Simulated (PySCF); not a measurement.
PySCF input:

```python
from pyscf import gto, scf, dft

mol = gto.M(
    atom='''
    Ge   -0.00240866   -0.00173413    1.02787132
    Br    1.02520451   -1.51961699   -0.47004929
    Br   -1.02300231    1.52120248   -0.46971877
    ''',
    basis='def2-tzvpd',
    charge=0,
    spin=2,
    verbose=4,
)

mf = dft.UKS(mol, xc='m062x').density_fit(auxbasis='def2-universal-jkfit')
mf.grids.level = 4
mf.conv_tol = 1e-9
mf.max_cycle = 100
mf.max_memory = 1500
mf.kernel()
if not mf.converged:
    mf = mf.newton()
    mf.kernel(mf.make_rdm1())
for _ in range(2):
    mo, _, stable, _ = mf.stability(return_status=True)
    if stable:
        break
    mf.kernel(mf.make_rdm1(mo, mf.mo_occ))
mf.analyze()
```

### Question
Predict the final energy.

### Answer
-7225.40309 Eh (M06-2X/def2-TZVPD).
